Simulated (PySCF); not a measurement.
Field gradients from PBE0/pcSseg-1 densities (PySCF, non-relativistic) at GFN2-xTB geometries, isolated species, one conformer each; χzz is the principal value of largest magnitude, with Q(17O) = −0.0256 b, Q(14N) = 0.02044 b. GFN2-xTB bond lengths can be off by several hundredths of an ångström, more for odd bonds, and the gradients follow them. With so small a basis the couplings can be 20 % off.

Task: Rank these 17O sites by the size of the quadrupole coupling, smallest first.
A. O4 (aldehyde oxygen) in `[CH2:1]=[C:2]([CH:3]=[O:4])[Si@H:5]([Cl:6])[O:7][C:8]([CH3:9])=[O:10]`
B. The ketone oxygen of `[H]/N=C/[C@@H](C)C(=O)C[SiH3]`
C. The amide oxygen of `CC(=O)NC1C[SiH2]C1`
D. The carbonyl oxygen of `C=CCNC(=O)[SiH2]C`
E. O7 (anhydride carbonyl oxygen) in `[CH3:1][SiH2:2]/[CH:3]=[C:4](\[Cl:5])[C:6](=[O:7])[O:8][CH:9]=[O:10]`
F. O7 (silanol oxygen) in `[CH2:1]=[C:2]([C:3]([NH2:4])=[O:5])[Si@@H:6]([OH:7])[SiH2:8][NH:9][CH3:10]`

Result: F (8.539 MHz), D (9.268 MHz), C (9.711 MHz), E (10.21 MHz), B (11.49 MHz), A (12.09 MHz).

Task: Rank these 14N sites by the size of the quadrupole coupling, smallest first.
A. The imine nitrogen of `[H]/N=C/[C@@H](C)C(=O)C[SiH3]`
B. The nitrile nitrogen of `CC[P+]1(CC#N)CCC1`
C. The nitrogen bound to a carbonyl carbon of `C=CCNC(=O)[SiH2]C`
D. N2 (aniline-type nitrogen) in `[CH3:1][N:2]([CH3:3])[c:4]1[cH:5][cH:6][cH:7][c:8]2[n-:9][n:10][n:11][c:12]12`

Result: C (4.349 MHz), A (4.846 MHz), B (5.068 MHz), D (6.022 MHz).

All sites together:

| nucleus | site | Vzz (au) | η | χzz (MHz) |
| --- | --- | --- | --- | --- |
| 17O | O7 (anhydride carbonyl oxygen) in [CH3:1][SiH2:2]/[CH:3]=[C:4](\[Cl:5])[C:6](=[O:7])[O:8][CH:9]=[O:10] | -1.698 | 0.31 | 10.21 |
| 17O | the ketone oxygen of [H]/N=C/[C@@H](C)C(=O)C[SiH3] | -1.911 | 0.45 | 11.49 |
| 17O | O7 (silanol oxygen) in [CH2:1]=[C:2]([C:3]([NH2:4])=[O:5])[Si@@H:6]([OH:7])[SiH2:8][NH:9][CH3:10] | 1.420 | 0.57 | -8.539 |
| 17O | the carbonyl oxygen of C=CCNC(=O)[SiH2]C | -1.541 | 0.01 | 9.268 |
| 17O | the amide oxygen of CC(=O)NC1C[SiH2]C1 | -1.615 | 0.01 | 9.711 |
| 17O | O4 (aldehyde oxygen) in [CH2:1]=[C:2]([CH:3]=[O:4])[Si@H:5]([Cl:6])[O:7][C:8]([CH3:9])=[O:10] | -2.010 | 0.52 | 12.09 |
| 14N | the nitrogen bound to a carbonyl carbon of C=CCNC(=O)[SiH2]C | -0.906 | 0.15 | -4.349 |
| 14N | the imine nitrogen of [H]/N=C/[C@@H](C)C(=O)C[SiH3] | -1.009 | 0.40 | -4.846 |
| 14N | the nitrile nitrogen of CC[P+]1(CC#N)CCC1 | -1.055 | 0.04 | -5.068 |
| 14N | N2 (aniline-type nitrogen) in [CH3:1][N:2]([CH3:3])[c:4]1[cH:5][cH:6][cH:7][c:8]2[n-:9][n:10][n:11][c:12]12 | -1.254 | 0.07 | -6.022 |

Run times: 8 timed runs behind this (PBE0/pcSseg-1 NMR shielding; inputs of 17 to 22 atoms) took 24 s to 3.4 min of wall time each (median 79 s), on one thread of various Arm Neoverse and Intel Xeon processors (where recorded). Some hosts were shared, so the times are rough.
